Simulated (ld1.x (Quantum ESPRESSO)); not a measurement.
# How hard is this actinium TM potential?

actinium (Ac), norm-conserving Troullier–Martins (Kleinman–Bylander form), made with ld1.x (Quantum ESPRESSO) 7.5 (PBEsol, scalar-relativistic). Core [Rn], reference 6d1.5 7s1.5 7p0. Waves: 7p (bound, empty): rc 3.95 bohr; 6d (bound): rc 3.00 bohr; 5f channel at 0.5 Ry: rc 3.60 bohr; 7s (bound): rc 4.10 bohr. Local part: the s channel. Core correction: Bessel-smoothed model core, default radius (core density twice the valence density).

The pseudo-atom Hamiltonian at the reference potential is diagonalised in spherical Bessel functions j_l(qr) that vanish at 20 bohr, with q² up to the cutoff. All-electron valence levels (Ry): 7p -0.0805, 6d -0.1507, 7s -0.2804.

**Question.** How do the lowest levels (Ry) of each channel move with the cutoff, and are there ghosts?

**Answer.**

```tsv
cutoff (Ry)	p #1	p #2	d #1	f #1	f #2	s #1	Σ f·Δε (mRy)
8	-0.0803	0.0494	-0.1502	0.0891	0.1970	-0.2802	1.0
10	-0.0803	0.0494	-0.1504	0.0891	0.1969	-0.2803	0.5
12	-0.0804	0.0494	-0.1505	0.0891	0.1969	-0.2803	0.4
400	-0.0804	0.0494	-0.1507	0.0665	0.0963	-0.2804	0.0
```

Result: no extra level below or beside the all-electron valence levels (p, d, f, s tested); 10 mRy is reached at 8 Ry and 1 mRy at 8 Ry.

Run time: the calculation behind this took 2.1 s of wall time on one thread (processor not recorded).
